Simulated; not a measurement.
Reactions of CH4BFSe, SMILES `CB(F)[SeH]`.

Isolated molecules relaxed with PBE0-D4/def2-TZVP; ΔE leaves out vibrations. CBS: MP2 limit from def2 TZ/QZ plus the TZ coupled-cluster correction, frozen cores. This one scheme is used for every species. Functionals use def2-TZVPP. B3LYP here is the variant with VWN-RPA as its local correlation; programs differ in this. Elements past krypton have def2 core potentials. For I, Se outer-core shells are correlated without core-valence functions, which leaves a few kJ/mol of doubt a bond. Scalar relativity is left out up to krypton. Each species was taken in one conformer, which may not be the lowest.

```csv
reaction,HF/CBS(def2) (kJ/mol),PBE0-D4 (kJ/mol),B3LYP-D4 (kJ/mol),CCSD(T)/CBS(def2) (kJ/mol)
`CB(F)[SeH]` + CH₃OH → `OC[SeH]` + `CBF`,103,106,102,107
`CB(F)[SeH]` + HI → `CB(F)I` + H₂Se,-2,2,2,1
`CB(F)[SeH]` + `BNC` → `BN(C)B(C)F` + H₂Se,-30,-15,-20,-21
`CB(F)[SeH]` + `NCF` → `NC(F)[SeH]` + `CBF`,129,129,124,129
`CB(F)[SeH]` + `F[C@H]1O[C@@H]1Cl` → `FB(Cl)[SeH]` + `C[C@@H]1O[C@H]1F`,-109,-102,-101,-105
`CB(F)[SeH]` + CH₄ → `CB(C)[SeH]` + H–F,154,130,140,127
`CB(F)[SeH]` + `OC[SeH]` → `C[Se]CO` + `FB[SeH]`,48,50,47,46
`CB(F)[SeH]` + `N=C(N)N` → `NB(F)[SeH]` + `CC(=N)N`,-89,-82,-87,-89
`CB(F)[SeH]` + `C1OCS1` → `[SeH]C1OCS1` + `CBF`,109,103,97,101
`CB(F)[SeH]` + `C#CCCCl` → `CB(F)CCl` + `C#CC[SeH]`,84,86,79,87
```

Largest T1 diagnostic: 0.013, for `N=C(N)N`.

Wall times of runs on species here (2 to 14 atoms): PBE0-D4/def2-TZVPP single point (27 runs), 0.15 to 3.8 s each; PBE0-D4/def2-TZVP vibrational analysis (23 runs), 1.2 s to 4.3 min each. They ran on 2 to 4 threads of various AMD EPYC, Arm Neoverse and Intel Xeon processors (where recorded). Some hosts were shared with other jobs. The program was a development build.
